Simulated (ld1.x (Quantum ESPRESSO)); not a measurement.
## Building the TM potential for Pb (PBEsol, scalar-relativistic).

The input file (ld1.x (Quantum ESPRESSO) 7.5):

```
&input
   title='Pb', zed=82., rel=1, dft='PBESOL', iswitch=3,
   config='[Xe] 4f14 5d10 6s2 6p2',
   nld=3, rlderiv=1.95, eminld=-4.0, emaxld=5.0, deld=0.02
 /
 &inputp
   pseudotype=2, tm=.true., lloc=-2, rcloc=1.75,
   nlcc=.false.,
   file_pseudopw='Pb.UPF', file_wfcaegen='ae.wfc', file_wfcncgen='nc.wfc', file_beta='beta', file_chi='chi'
 /
3
6S  1  0   2.00   0.00  1.80  1.80  0.0
6P  2  1   2.00   0.00  1.10  1.10  0.0
5D  3  2  10.00   0.00  1.60  1.60  0.0
 &test
   configts(1)='5d10 6s2 6p2'
 /
```

Command:

```bash
ld1.x < Pb.in > Pb.out
```

The program printed (shortened: banner, matrices, multipoles, cross overlaps and the repeated all-electron block are left out):

```
Program LD1 v.7.5
     --------------------------- All-electron run ----------------------------

     Pb
     scalar relativistic calculation

     atomic number is 82.00
     dft =PBESOL   lsd =0 sic =0 latt =0  beta=0.20 tr2=1.0E-14
     Exchange-correlation= PBESOL
                           (   1   4  10   8   0   0   0)
     mesh =1281 r(mesh) =  98.81810 a.u. xmin = -7.00 dx = 0.01250
     1 Ry =  13.60569312 eV, c = 137.03599908

     n l     nl                  e(Ry)          e(Ha)          e(eV)
     1 0     1S 1( 2.00)     -6475.8398     -3237.9199    -88108.2894
     2 0     2S 1( 2.00)     -1158.2906      -579.1453    -15759.3463
     2 1     2P 1( 6.00)      -993.4785      -496.7393    -13516.9642
     3 0     3S 1( 2.00)      -278.0358      -139.0179     -3782.8705
     3 1     3P 1( 6.00)      -230.7929      -115.3964     -3140.0971
     4 0     4S 1( 2.00)       -62.9210       -31.4605      -856.0843
     4 1     4P 1( 6.00)       -47.4412       -23.7206      -645.4706
     3 2     3D 1(10.00)      -182.6366       -91.3183     -2484.8977
     5 0     5S 1( 2.00)       -10.5977        -5.2989      -144.1891
     5 1     5P 1( 6.00)        -6.3071        -3.1535       -85.8118
     4 2     4D 1(10.00)       -29.5398       -14.7699      -401.9099
     4 3     4F 1(14.00)        -9.7707        -4.8854      -132.9376
     5 2     5D 1(10.00)        -1.5553        -0.7777       -21.1611
     6 0     6S 1( 2.00)        -0.8890        -0.4445       -12.0953
     6 1     6P 1( 2.00)        -0.2584        -0.1292        -3.5161

     final scf error:  4.7E-15 reached in  25 iterations

     Etot =  -41752.642117 Ry,  -20876.321058 Ha, -568073.635715 eV

     Ekin =   47205.166337 Ry,   23602.583169 Ha,  642259.007003 eV
     Encl = -104274.700598 Ry,  -52137.350299 Ha,-1418729.576833 eV
     Eh   =   16078.524406 Ry,    8039.262203 Ha,  218759.468933 eV
     Exc  =    -761.632261 Ry,    -380.816131 Ha,  -10362.534819 eV

     normalization and overlap integrals

     s(1S/1S) =  1.000000  <r> =   0.0160  <r2> =    0.0004  r(max) =   0.0099
     s(2S/2S) =  1.000000  <r> =   0.0676  <r2> =    0.0054  r(max) =   0.0575
     s(2P/2P) =  1.000000  <r> =   0.0614  <r2> =    0.0046  r(max) =   0.0476
     s(3S/3S) =  1.000000  <r> =   0.1746  <r2> =    0.0349  r(max) =   0.1622
     s(3P/3P) =  1.000000  <r> =   0.1765  <r2> =    0.0361  r(max) =   0.1622
     s(4S/4S) =  1.000000  <r> =   0.3843  <r2> =    0.1666  r(max) =   0.3609
     s(4P/4P) =  1.000000  <r> =   0.4101  <r2> =    0.1911  r(max) =   0.3842
     s(3D/3D) =  1.000000  <r> =   0.1600  <r2> =    0.0299  r(max) =   0.1311
     s(5S/5S) =  1.000000  <r> =   0.8531  <r2> =    0.8155  r(max) =   0.7932
     s(5P/5P) =  1.000000  <r> =   0.9769  <r2> =    1.0767  r(max) =   0.8766
     s(4D/4D) =  1.000000  <r> =   0.4311  <r2> =    0.2145  r(max) =   0.3890
     s(4F/4F) =  1.000000  <r> =   0.4539  <r2> =    0.2467  r(max) =   0.3476
     s(5D/5D) =  1.000000  <r> =   1.3058  <r2> =    1.9891  r(max) =   1.0707
     s(6S/6S) =  1.000000  <r> =   2.3081  <r2> =    6.0559  r(max) =   1.9509
     s(6P/6P) =  1.000000  <r> =   3.3518  <r2> =   13.1304  r(max) =   2.6334

     ------------------------ End of All-electron run ------------------------

     --------------------- Generating NC pseudopotential ---------------------

      Generating local potential from pseudized AE potential:
      Matching radius rcloc =   1.7500
      Enforcing V''(0)=0 (lloc=-2)

      Local pseudo, rcloc= 1.765 Estimated cut-off energy=    10.43 Ry

      Wfc   6S  rcut= 1.810  Using Troullier-Martins method

      Wfc   6P  rcut= 1.098  Using Troullier-Martins method

      Wfc   5D  rcut= 1.597  Using Troullier-Martins method

       Warning: n=2, l=1 expected 0 nodes, found 1
       Setting wfc to zero for this iteration
       (This warning will only be printed once per wavefunction)

     ------------------- End of pseudopotential generation -------------------

     Computing logarithmic derivative in   1.93876

       Warning: n=1, l=0 expected 0 nodes, found 1
       Setting wfc to zero for this iteration
       (This warning will only be printed once per wavefunction)

       Warning: n=3, l=2 expected 0 nodes, found 1
       Setting wfc to zero for this iteration
       (This warning will only be printed once per wavefunction)

     Message from routine run_pseudo:
     Warning: convergence not achieved
     Computing logarithmic derivative in   1.93876
     Computing the partial wave expansion
     R is outside the sphere for l=    0 j= 0.00
     R is outside the sphere for l=    1 j= 0.00
     R is outside the sphere for l=    2 j= 0.00

     ---------------------- Testing the pseudopotential ----------------------

     Pb
     scalar relativistic calculation

     atomic number is 82.00   valence charge is 14.00
     dft =PBESOL   lsd =0 sic =0 latt =0  beta=0.20 tr2=1.0E-14
     mesh =1281 r(mesh) =  98.81810 xmin = -7.00 dx = 0.01250

     n l     nl             e AE (Ry)        e PS (Ry)    De AE-PS (Ry)
     3 2     5D   1(10.00)       -1.55531       -1.55533        0.00001
     1 0     6S   1( 2.00)       -0.88899       -0.88899        0.00000
     2 1     6P   1( 2.00)       -0.25843       -0.25843        0.00000

     eps = 1.9E-10  iter =201

     Etot =  -41752.642117 Ry,  -20876.321058 Ha, -568073.635715 eV
     Etotps =  -102.822922 Ry,     -51.411461 Ha,   -1398.977127 eV

     Ekin =      70.124334 Ry,      35.062167 Ha,     954.090169 eV
     Encl =    -218.823289 Ry,    -109.411644 Ha,   -2977.242515 eV
     Ehrt =      89.033432 Ry,      44.516716 Ha,    1211.361559 eV
     Ecxc =     -13.273061 Ry,      -6.636531 Ha,    -180.589201 eV
     Epseu=     -29.884339 Ry,     -14.942169 Ha,    -406.597140 eV

     ---------------------- End of pseudopotential test ----------------------
```

Generation and configuration tests took about 8.9 s on one core of a shared server CPU.

Transferability test of the new file with ld1.x, input:

```
&input
   title='Pb', zed=82., rel=1, dft='PBESOL', iswitch=2,
   config='[Xe] 4f14 5d10 6s2 6p2'
 /
 &test
   file_pseudo='Pb.UPF', nconf=8,
   configts(1)='5d10 6s2 6p2',
   configts(2)='5d10 6s2 6p1',
   configts(3)='5d10 6s2 6p0',
   configts(4)='5d10 6s1 6p0',
   configts(5)='5d10 6s1 6p3',
   configts(6)='5d9 6s2 6p3',
   configts(7)='5d10 6s2 6p2.3',
   configts(8)='5d10 6s2 6p1.5'
 /
```

```bash
ld1.x < Pb.test.in > Pb.test.out
```

Pseudopotential blocks of its output, shortened (energy terms left out; the distinct warnings before each block abridged to one line each):

```
     Warning: convergence not achieved
     Warning: n=1, l=0 expected 0 nodes, found 1
     Warning: n=2, l=1 expected 0 nodes, found 1
     Warning: n=3, l=2 expected 0 nodes, found 1
     ---------------------- Testing the pseudopotential ----------------------

     n l     nl             e AE (Ry)        e PS (Ry)    De AE-PS (Ry)
     3 2     5D   1(10.00)       -1.55531       -1.55533        0.00001
     1 0     6S   1( 2.00)       -0.88899       -0.88899        0.00000
     2 1     6P   1( 2.00)       -0.25843       -0.25843        0.00000

     eps = 1.8E-10  iter =201

     Etot =  -41752.642117 Ry,  -20876.321058 Ha, -568073.635714 eV
     Etotps =  -102.822922 Ry,     -51.411461 Ha,   -1398.977127 eV

     ---------------------- End of pseudopotential test ----------------------

          Warning: convergence not achieved
     ---------------------- Testing the pseudopotential ----------------------

     n l     nl             e AE (Ry)        e PS (Ry)    De AE-PS (Ry)
     3 2     5D   1(10.00)       -2.12137       -1.55533       -0.56604  !
     1 0     6S   1( 2.00)       -1.41923       -0.88899       -0.53024  !
     2 1     6P   1( 1.00)       -0.72590       -0.72590        0.00000

     eps = 7.0E-11  iter =201

     Etot =  -41752.157179 Ry,  -20876.078590 Ha, -568067.037802 eV
     Etotps =  -103.031956 Ry,     -51.515978 Ha,   -1401.821173 eV
     dEtot_ae =       0.484938 Ry
     dEtot_ps =      -0.209033 Ry,   Delta E=       0.693971 Ry

     ---------------------- End of pseudopotential test ----------------------

          Warning: convergence not achieved
     ---------------------- Testing the pseudopotential ----------------------

     n l     nl             e AE (Ry)        e PS (Ry)    De AE-PS (Ry)
     3 2     5D   1(10.00)       -2.78377       -1.55533       -1.22844  !
     1 0     6S   1( 2.00)       -2.02284       -0.88899       -1.13385  !
     2 1     6P   1( 0.00)       -1.26054       -1.26054        0.00000

     eps = 5.3E-11  iter =201

     Etot =  -41751.168859 Ry,  -20875.584430 Ha, -568053.591022 eV
     Etotps =  -102.306061 Ry,     -51.153030 Ha,   -1391.944865 eV
     dEtot_ae =       1.473258 Ry
     dEtot_ps =       0.516862 Ry,   Delta E=       0.956396 Ry

     ---------------------- End of pseudopotential test ----------------------

          Warning: convergence not achieved
     ---------------------- Testing the pseudopotential ----------------------

     n l     nl             e AE (Ry)        e PS (Ry)    De AE-PS (Ry)
     3 2     5D   1(10.00)       -3.63577       -2.35358       -1.28219  !
     1 0     6S   1( 1.00)       -2.75912       -1.57698       -1.18214  !
     2 1     6P   1( 0.00)       -1.91227       -1.91227        0.00000

     eps = 2.0E-09  iter =201

     Etot =  -41748.781689 Ry,  -20874.390844 Ha, -568021.111919 eV
     Etotps =  -101.077270 Ry,     -50.538635 Ha,   -1375.226314 eV
     dEtot_ae =       3.860428 Ry
     dEtot_ps =       1.745653 Ry,   Delta E=       2.114775 Ry

     ---------------------- End of pseudopotential test ----------------------

          BEWARE! Errors in PS-KS equations
     ---------------------- Testing the pseudopotential ----------------------

     n l     nl             e AE (Ry)        e PS (Ry)    De AE-PS (Ry)
     3 2     5D   1(10.00)       -1.68023       -0.65529       -1.02494  !
     1 0     6S   1( 1.00)       -0.97064       -0.42477       -0.54587  !
     2 1     6P   1( 3.00)       -0.31208       -0.31208        0.00000

     eps = 2.6E-16  iter = 21

     Etot =  -41751.997463 Ry,  -20875.998731 Ha, -568064.864749 eV
     Etotps =    -7.913921 Ry,      -3.956961 Ha,    -107.674382 eV
     dEtot_ae =       0.644654 Ry
     dEtot_ps =      94.909001 Ry,   Delta E=     -94.264347 Ry

     ---------------------- End of pseudopotential test ----------------------

          Warning: convergence not achieved
     ---------------------- Testing the pseudopotential ----------------------

     n l     nl             e AE (Ry)        e PS (Ry)    De AE-PS (Ry)
     3 2     5D   1( 9.00)       -1.87430       -2.60266        0.72836  !
     1 0     6S   1( 2.00)       -1.03676       -1.69299        0.65624  !
     2 1     6P   1( 3.00)       -0.33567       -0.33567        0.00000

     eps = 2.6E-11  iter =201

     Etot =  -41751.224537 Ry,  -20875.612268 Ha, -568054.348554 eV
     Etotps =  -101.240432 Ry,     -50.620216 Ha,   -1377.446247 eV
     dEtot_ae =       1.417580 Ry
     dEtot_ps =       1.582491 Ry,   Delta E=      -0.164910 Ry

     ---------------------- End of pseudopotential test ----------------------

          BEWARE! Errors in PS-KS equations
     ---------------------- Testing the pseudopotential ----------------------

     n l     nl             e AE (Ry)        e PS (Ry)    De AE-PS (Ry)
     3 2     5D   1(10.00)       -1.41224       -3.21504        1.80280  !
     1 0     6S   1( 2.00)       -0.75180       -1.08863        0.33684  !
     2 1     6P   1( 2.30)       -0.13758       -0.13758        0.00000

     eps = 6.1E-15  iter = 31

     Etot =  -41752.701204 Ry,  -20876.350602 Ha, -568074.439640 eV
     Etotps =  -101.630958 Ry,     -50.815479 Ha,   -1382.759632 eV
     dEtot_ae =      -0.059087 Ry
     dEtot_ps =       1.191964 Ry,   Delta E=      -1.251051 Ry

     ---------------------- End of pseudopotential test ----------------------

          Warning: convergence not achieved
     ---------------------- Testing the pseudopotential ----------------------

     n l     nl             e AE (Ry)        e PS (Ry)    De AE-PS (Ry)
     3 2     5D   1(10.00)       -1.82369       -1.55533       -0.26836  !
     1 0     6S   1( 2.00)       -1.14247       -0.88899       -0.25348  !
     2 1     6P   1( 1.50)       -0.48168       -0.48168        0.00000

     eps = 8.8E-10  iter =201

     Etot =  -41752.458166 Ry,  -20876.229083 Ha, -568071.132937 eV
     Etotps =  -103.028575 Ry,     -51.514288 Ha,   -1401.775179 eV
     dEtot_ae =       0.183951 Ry
     dEtot_ps =      -0.205653 Ry,   Delta E=       0.389604 Ry

     ---------------------- End of pseudopotential test ----------------------
```
